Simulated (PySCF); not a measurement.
Correlation energy of Ds⁹⁸⁺ (darmstadtium, charge +98)

[Ne] 3s2, closed-shell 1S. All numbers are calculated (PySCF 2.14, no relativity, point nucleus, in an even-tempered Gaussian basis (16 s from 44 bohr⁻², ratio 2.5; 10 p from 57 bohr⁻², ratio 2.5; 4 d from 200 bohr⁻², ratio 2.7; 4 f from 310 bohr⁻², ratio 2.7)). Frozen: 1s2; 10 electrons correlated; the 17 highest virtual orbitals of each spin left out.

```csv
level,correlation energy (mhartree)
CCSD,-730.98
(T),-1.77
CCSD(T),-732.75
```

Diagnostics: T1 = 0.00010, D1 = 0.0003, largest double amplitude 0.086.

Problem. Is a single reference adequate?

Solution. Mostly. T1 lies below 0.03, but a double amplitude of this size points to a near-degeneracy that CCSD handles and MP2 describes poorly.

At this charge a non-relativistic calculation is a model, useful for the Z dependence of the correlation energy.
